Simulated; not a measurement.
Ideal-gas functions of `[CH3][K]` at 800 K and 1 bar, from a frequency run at PBE0-D4/def2-TZVP.

Molar mass 54.13 g/mol, point group C3v (symmetry number 3), electronic degeneracy 1, moments of inertia 3.148, 84.529, 84.529 u Å². Harmonic wavenumbers (cm⁻¹, unscaled): 303, 346, 346, 984, 1434, 1434, 2983, 3069, 3069.

Use S(trans) = R[1.5 ln M + 2.5 ln T − 1.1517]; rotational temperatures θ = 24.2544 K / I; S(rot) = R[ln(√π/σ · √(T³/θAθBθC)) + 1.5]; for each mode x = 1.438777 ν̃/T, S = R[x/(eˣ − 1) − ln(1 − e⁻ˣ)] and H = RT x/(eˣ − 1); 1 cm⁻¹ = 0.0119627 kJ/mol; R = 8.31446 J/(mol·K).

Task: By hand: the entropy, in J/(mol·K).

Result: Translation 179.2. Rotation: θ = 7.7047, 0.2869, 0.2869 K, giving 93.4. Vibration, mode by mode: 13.46, 12.39, 12.39, 4.58, 2.42, 2.42, 0.25, 0.22, 0.22, in all 48.3. Electronic 0.0. Sum 320.9 J/(mol·K).

Task: By hand: H − E and G − E in kJ/mol, counted from the electronic energy.

Result: Zero-point energy ½ × 13968 × 0.0119627 = 83.5; thermal vibration 20.3; translation, rotation and pV give 4 RT = 26.6. H − E = 130.4 kJ/mol, and G − E = 130.4 − 800 × 320.9/1000 = -126.3 kJ/mol.

Vibration gives 15 % of the entropy.

Wall times of runs on this molecule (5 atoms): PBE0-D4/def2-TZVP relaxation, 7.5 s; PBE0-D4/def2-TZVP vibrational analysis, 14 s. They ran on 2 threads (processor not recorded). The program was a development build.
